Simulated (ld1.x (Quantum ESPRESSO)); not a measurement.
**Pseudopotential generation for boron (B): ultrasoft, PBE, scalar-relativistic.**

The input file (ld1.x (Quantum ESPRESSO) 7.5):

```
&input
   title='B', zed=5., rel=1, dft='PBE', iswitch=3,
   config='[He] 2s2 2p1 3d-2',
   nld=3, rlderiv=4.65, eminld=-3.0, emaxld=5.0, deld=0.02
 /
 &inputp
   pseudotype=3, tm=.true., lloc=-1, rcloc=3.55,
   nlcc=.true., rcore=0.80,
   file_pseudopw='B.UPF', file_wfcaegen='ae.wfc', file_wfcncgen='nc.wfc', file_beta='beta', file_chi='chi', file_wfcusgen='us.wfc'
 /
6
2S  1  0   2.00   0.00  1.10  1.25  0.0
2S  1  0   0.00   3.00  1.10  1.25  0.0
2P  2  1   1.00   0.00  3.85  4.30  0.0
2P  2  1   0.00   0.55  3.85  4.30  0.0
3D  3  2  -2.00   0.30  3.65  4.15  0.0
3D  3  2  -2.00   2.60  3.65  4.15  0.0
 &test
   configts(1)='2s2 2p1'
 /
```

Command:

```bash
ld1.x < B.in > B.out
```

The program printed (shortened: banner, matrices, multipoles, cross overlaps and the repeated all-electron block are left out):

```
Program LD1 v.7.5
     --------------------------- All-electron run ----------------------------

     B
     scalar relativistic calculation

     atomic number is  5.00
     dft =PBE   lsd =0 sic =0 latt =0  beta=0.20 tr2=1.0E-14
     Exchange-correlation= PBE
                           (   1   4   3   4   0   0   0)
     mesh =1059 r(mesh) = 101.04461 a.u. xmin = -7.00 dx = 0.01250
     1 Ry =  13.60569312 eV, c = 137.03599908

     n l     nl                  e(Ry)          e(Ha)          e(eV)
     1 0     1S 1( 2.00)       -13.2731        -6.6366      -180.5900
     2 0     2S 1( 2.00)        -0.6941        -0.3470        -9.4431
     2 1     2P 1( 1.00)        -0.2651        -0.1326        -3.6070

     final scf error:  7.5E-15 reached in  32 iterations

     Etot =     -49.206684 Ry,     -24.603342 Ha,    -669.491037 eV

     Ekin =      49.037301 Ry,      24.518651 Ha,     667.186471 eV
     Encl =    -113.771076 Ry,     -56.885538 Ha,   -1547.934352 eV
     Eh   =      23.125741 Ry,      11.562870 Ha,     314.641731 eV
     Exc  =      -7.598649 Ry,      -3.799325 Ha,    -103.384887 eV

     normalization and overlap integrals

     s(1S/1S) =  1.000000  <r> =   0.3294  <r2> =    0.1474  r(max) =   0.2103
     s(2S/2S) =  1.000000  <r> =   1.9516  <r2> =    4.5978  r(max) =   1.5152
     s(2P/2P) =  1.000000  <r> =   2.3015  <r2> =    6.8902  r(max) =   1.5731

     ------------------------ End of All-electron run ------------------------

     --------------------- Generating US pseudopotential ---------------------

      Generating local potential from pseudized AE potential:
      Matching radius rcloc =   3.5500

      Local pseudo, rcloc= 3.545 Estimated cut-off energy=     1.93 Ry

      Computing core charge for nlcc:

       r > 0.80 : true rho core
       r < 0.80 : rho core = a sin(br)/r    a=   1.02  b=   3.37

      Integrated core pseudo-charge :   0.31

      Wfc   2S  rcut= 1.095  Using Troullier-Martins method
      Wfc-us  2S rcutus= 1.241  Estimated cut-off energy=    27.54 Ry

      Wfc   2S  rcut= 1.095  Using Troullier-Martins method
      Wfc-us  2S rcutus= 1.241  Estimated cut-off energy=    34.16 Ry

      Wfc   2P  rcut= 3.821  Using Troullier-Martins method
      Wfc-us  2P rcutus= 4.330  Estimated cut-off energy=     4.40 Ry

      Wfc   2P  rcut= 3.821  Using Troullier-Martins method
      Wfc-us  2P rcutus= 4.330  Estimated cut-off energy=     4.02 Ry

      Wfc   3D  rcut= 3.635  Using Troullier-Martins method
      Wfc-us  3D rcutus= 4.119  Estimated cut-off energy=     6.32 Ry

      Wfc   3D  rcut= 3.635  Using Troullier-Martins method
      Wfc-us  3D rcutus= 4.119  Estimated cut-off energy=     7.27 Ry

     ------------------- End of pseudopotential generation -------------------

     Computing logarithmic derivative in   4.63822
     Computing logarithmic derivative in   4.63822
     Computing the partial wave expansion
     R is outside the sphere for l=    0 j= 0.00
     R is outside the sphere for l=    0 j= 0.00
     R is outside the sphere for l=    1 j= 0.00
     R is outside the sphere for l=    1 j= 0.00
     R is outside the sphere for l=    2 j= 0.00
     R is outside the sphere for l=    2 j= 0.00

     ---------------------- Testing the pseudopotential ----------------------

     B
     scalar relativistic calculation

     atomic number is  5.00   valence charge is  3.00
     dft =PBE   lsd =0 sic =0 latt =0  beta=0.20 tr2=1.0E-14
     mesh =1059 r(mesh) = 101.04461 xmin = -7.00 dx = 0.01250

     n l     nl             e AE (Ry)        e PS (Ry)    De AE-PS (Ry)
     1 0     2S   1( 2.00)       -0.69405       -0.69405       -0.00000
     2 1     2P   1( 1.00)       -0.26511       -0.26511        0.00000

     eps = 3.3E-18  iter =  3

     Etot =     -49.206684 Ry,     -24.603342 Ha,    -669.491037 eV
     Etotps =    -5.416675 Ry,      -2.708337 Ha,     -73.697613 eV

     Ekin =       1.393095 Ry,       0.696548 Ha,      18.954024 eV
     Encl =      -8.421270 Ry,      -4.210635 Ha,    -114.577210 eV
     Ehrt =       3.924543 Ry,       1.962272 Ha,      53.396129 eV
     Ecxc =      -1.922017 Ry,      -0.961008 Ha,     -26.150368 eV
     (Ecc =      -0.276359 Ry,      -0.138180 Ha,      -3.760059 eV)
     Epseu=      -0.391027 Ry,      -0.195513 Ha,      -5.320187 eV

     ---------------------- End of pseudopotential test ----------------------
```

The ghost test of this file was not conclusive. Its overlap operator is not positive definite in a basis up to 400 Ry (lowest eigenvalue s -1.45, p -2.25), so the file is unfit for use: the generalised eigenproblem breaks down once the basis is large enough, and its test numbers describe a broken file.

Generation and configuration tests took about 1.1 s on one core of a shared server CPU.

Transferability test of the new file with ld1.x, input:

```
&input
   title='B', zed=5., rel=1, dft='PBE', iswitch=2,
   config='[He] 2s2 2p1 3d-2'
 /
 &test
   file_pseudo='B.UPF', nconf=8,
   configts(1)='2s2 2p1',
   configts(2)='2s2 2p0',
   configts(3)='2s1 2p0',
   configts(4)='2s2 2p0.5',
   configts(5)='2s1 2p2',
   configts(6)='2s0 2p3',
   configts(7)='2s2 2p1.3',
   configts(8)='2s1 2p1'
 /
```

```bash
ld1.x < B.test.in > B.test.out
```

Pseudopotential blocks of its output, shortened (energy terms left out; the distinct warnings before each block abridged to one line each):

```
     ---------------------- Testing the pseudopotential ----------------------

     n l     nl             e AE (Ry)        e PS (Ry)    De AE-PS (Ry)
     1 0     2S   1( 2.00)       -0.69405       -0.69405       -0.00000
     2 1     2P   1( 1.00)       -0.26511       -0.26511        0.00000

     eps = 3.1E-18  iter =  3

     Etot =     -49.206684 Ry,     -24.603342 Ha,    -669.491038 eV
     Etotps =    -5.416675 Ry,      -2.708337 Ha,     -73.697613 eV

     ---------------------- End of pseudopotential test ----------------------

          Warning: n=2, l=1 expected 0 nodes, found 1
     ---------------------- Testing the pseudopotential ----------------------

     n l     nl             e AE (Ry)        e PS (Ry)    De AE-PS (Ry)
     1 0     2S   1( 2.00)       -1.43403       -1.41168       -0.02235  !
     2 1     2P   1( 0.00)       -0.98227       -0.92839       -0.05388  !

     eps = 4.0E-16  iter =  7

     Etot =     -48.602552 Ry,     -24.301276 Ha,    -661.271411 eV
     Etotps =    -4.827013 Ry,      -2.413506 Ha,     -65.674856 eV
     dEtot_ae =       0.604131 Ry
     dEtot_ps =       0.589662 Ry,   Delta E=       0.014470 Ry

     ---------------------- End of pseudopotential test ----------------------

          Warning: n=1, l=0 expected 0 nodes, found 1
     ---------------------- Testing the pseudopotential ----------------------

     n l     nl             e AE (Ry)        e PS (Ry)    De AE-PS (Ry)
     1 0     2S   1( 1.00)       -2.31339       -2.27843       -0.03497  !
     2 1     2P   1( 0.00)       -1.87356       -1.70554       -0.16802  !

     eps = 1.9E-15  iter =  7

     Etot =     -46.734041 Ry,     -23.367020 Ha,    -635.849013 eV
     Etotps =    -2.986649 Ry,      -1.493324 Ha,     -40.635425 eV
     dEtot_ae =       2.472643 Ry
     dEtot_ps =       2.430026 Ry,   Delta E=       0.042617 Ry

     ---------------------- End of pseudopotential test ----------------------

          ---------------------- Testing the pseudopotential ----------------------

     n l     nl             e AE (Ry)        e PS (Ry)    De AE-PS (Ry)
     1 0     2S   1( 2.00)       -1.03851       -1.04029        0.00178
     2 1     2P   1( 0.50)       -0.59442       -0.58624       -0.00818  !

     eps = 3.7E-15  iter =  7

     Etot =     -48.994466 Ry,     -24.497233 Ha,    -666.603665 eV
     Etotps =    -5.205210 Ry,      -2.602605 Ha,     -70.820487 eV
     dEtot_ae =       0.212218 Ry
     dEtot_ps =       0.211465 Ry,   Delta E=       0.000753 Ry

     ---------------------- End of pseudopotential test ----------------------

          ---------------------- Testing the pseudopotential ----------------------

     n l     nl             e AE (Ry)        e PS (Ry)    De AE-PS (Ry)
     1 0     2S   1( 1.00)       -0.72916       -0.75098        0.02181  !
     2 1     2P   1( 2.00)       -0.29827       -0.31234        0.01407  !

     eps = 2.0E-16  iter =  7

     Etot =     -48.776654 Ry,     -24.388327 Ha,    -663.640180 eV
     Etotps =    -4.982909 Ry,      -2.491455 Ha,     -67.795933 eV
     dEtot_ae =       0.430030 Ry
     dEtot_ps =       0.433766 Ry,   Delta E=      -0.003735 Ry

     ---------------------- End of pseudopotential test ----------------------

          ---------------------- Testing the pseudopotential ----------------------

     n l     nl             e AE (Ry)        e PS (Ry)    De AE-PS (Ry)
     1 0     2S   1( 0.00)       -0.75829       -0.80858        0.05030  !
     2 1     2P   1( 3.00)       -0.32646       -0.35987        0.03341  !

     eps = 6.6E-15  iter = 11

     Etot =     -48.345216 Ry,     -24.172608 Ha,    -657.770177 eV
     Etotps =    -4.539275 Ry,      -2.269638 Ha,     -61.759988 eV
     dEtot_ae =       0.861467 Ry
     dEtot_ps =       0.877399 Ry,   Delta E=      -0.015932 Ry

     ---------------------- End of pseudopotential test ----------------------

          ---------------------- Testing the pseudopotential ----------------------

     n l     nl             e AE (Ry)        e PS (Ry)    De AE-PS (Ry)
     1 0     2S   1( 2.00)       -0.51890       -0.51107       -0.00782  !
     2 1     2P   1( 1.30)       -0.10161       -0.09598       -0.00562  !

     eps = 7.6E-15  iter =  7

     Etot =     -49.260950 Ry,     -24.630475 Ha,    -670.229365 eV
     Etotps =    -5.470174 Ry,      -2.735087 Ha,     -74.425512 eV
     dEtot_ae =      -0.054266 Ry
     dEtot_ps =      -0.053500 Ry,   Delta E=      -0.000767 Ry

     ---------------------- End of pseudopotential test ----------------------

          ---------------------- Testing the pseudopotential ----------------------

     n l     nl             e AE (Ry)        e PS (Ry)    De AE-PS (Ry)
     1 0     2S   1( 1.00)       -1.43999       -1.48735        0.04736  !
     2 1     2P   1( 1.00)       -0.98910       -0.99313        0.00403

     eps = 2.1E-15  iter =  7

     Etot =     -48.151191 Ry,     -24.075596 Ha,    -655.130332 eV
     Etotps =    -4.338238 Ry,      -2.169119 Ha,     -59.024738 eV
     dEtot_ae =       1.055492 Ry
     dEtot_ps =       1.078436 Ry,   Delta E=      -0.022944 Ry

     ---------------------- End of pseudopotential test ----------------------
```
